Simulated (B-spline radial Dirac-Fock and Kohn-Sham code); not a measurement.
Diagram lines of Cm⁸⁺

System: the Cm⁸⁺ ion, [Xe] 4f14 5d10 5f5 6s2 6p3.

The computed values come from an atomic code on a B-spline grid: Dirac-Fock energy differences between relaxed states, corrected for Breit and QED terms. A line energy is the difference of two single-hole energies; the list is a selection of electric-dipole transitions between resolved j subshells. No correlation.

```tsv
line	energy (eV)	wavelength (Å)
Kβ2' (K-N3)	127017.5	0.097612
Kβ2'' (K-N2)	126722.0	0.097839
Kβ1 (K-M3)	123383.2	0.10049
Kβ3 (K-M2)	122283.3	0.10139
Kα1 (K-L3)	109260.2	0.11348
Kα2 (K-L2)	104577.9	0.11856
Lγ4 (L1-O3)	24294.1	0.51035
Lγ6 (L2-O4)	23528.2	0.52696
Lγ3 (L1-N3)	23319.5	0.53168
Lγ2 (L1-N2)	23024.0	0.53850
Lγ1 (L2-N4)	22728.6	0.54550
Lγ5 (L2-N1)	21961.2	0.56456
Lβ3 (L1-M3)	19685.2	0.62983
Lβ1 (L2-M4)	19425.1	0.63827
Lβ5 (L3-O5)	18857.1	0.65749
Lβ4 (L1-M2)	18585.3	0.66711
Lβ7 (L3-O1)	18583.2	0.66718
Lβ2 (L3-N5)	18099.9	0.68500
Lβ15 (L3-N4)	18046.4	0.68703
Lη (L2-M1)	17306.6	0.71640
```
